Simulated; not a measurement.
Trial structure: C3H9B2, drawn as [BH]C(B)(C)C.

```xyz
14

B      0.8556     0.2655     1.5794
C     -0.7129    -1.2014     0.1766
B      1.2751    -0.0224    -0.9616
C     -0.7584     1.2996    -0.1223
C      0.1355     0.0817     0.1618
H      1.5894    -0.5622     1.9967
H     -1.4992    -1.1434     0.9610
H     -0.0833    -2.0960     0.3807
H     -1.2175    -1.3483    -0.8035
H      1.3650    -0.9816    -1.6469
H      2.0237     0.8762    -1.1342
H     -1.5497     1.3954     0.6532
H     -1.2587     1.1962    -1.1102
H     -0.1646     2.2409    -0.1306
```
Charge 0, spin multiplicity 2.

Task: What does the optimisation end at, by PBE-D3(BJ)/def2-TZVP, unrestricted as run?

Result: After 29 energy evaluations the energy has fallen by 1.24 eV and it rearranges. Against the intended bonding: Newly counted as bonds: B1–B3 (2.59 → 1.68 Å), B1–H11 (3.02 → 1.34 Å). The end point (Cs): minimum.

Final geometry:
Bond lengths (Å): B1–B3 1.679, B1–C5 1.552, B1–H6 1.192, B1–H11 1.340, C2–C5 1.531, C2–H7 1.102, C2–H8 1.099, C2–H9 1.102, B3–C5 1.552, B3–H10 1.192, B3–H11 1.340, C4–C5 1.547, C4–H12 1.102, C4–H13 1.102, C4–H14 1.099; angles (°): B3–B1–C5 57.3, B3–B1–H6 153.9, B3–B1–H11 51.2, C5–B1–H6 148.2, C5–B1–H11 104.8, H6–B1–H11 106.5, C5–C2–H7 110.8, C5–C2–H8 112.0, C5–C2–H9 110.8, H7–C2–H8 107.8, H7–C2–H9 107.5, H8–C2–H9 107.8, B1–B3–C5 57.3, B1–B3–H10 153.8, B1–B3–H11 51.2, C5–B3–H10 148.2, C5–B3–H11 104.8, H10–B3–H11 106.5, C5–C4–H12 110.2, C5–C4–H13 110.2, C5–C4–H14 112.5, H12–C4–H13 108.2, H12–C4–H14 107.8, H13–C4–H14 107.8, B1–C5–C2 119.5, B1–C5–B3 65.5, B1–C5–C4 117.1, C2–C5–B3 119.5, C2–C5–C4 111.4, B3–C5–C4 117.1, B1–H11–B3 77.6.

Another start of this set ends 0.69 eV lower at this level (bonds 1 B–B, 4 B–C, 4 B–H, 1 C–C, 6 C–H; C1). At the end point <S²> = 0.75. Bonds are judged by distance (1.2 times the sum of covalent radii, 1.32 for bridging hydrogen, 1.5 where pieces are held stiffly; atoms across a flat four-ring of two O, N, S or halogen bridges, and doubly bridged s-block atoms, are not joined).
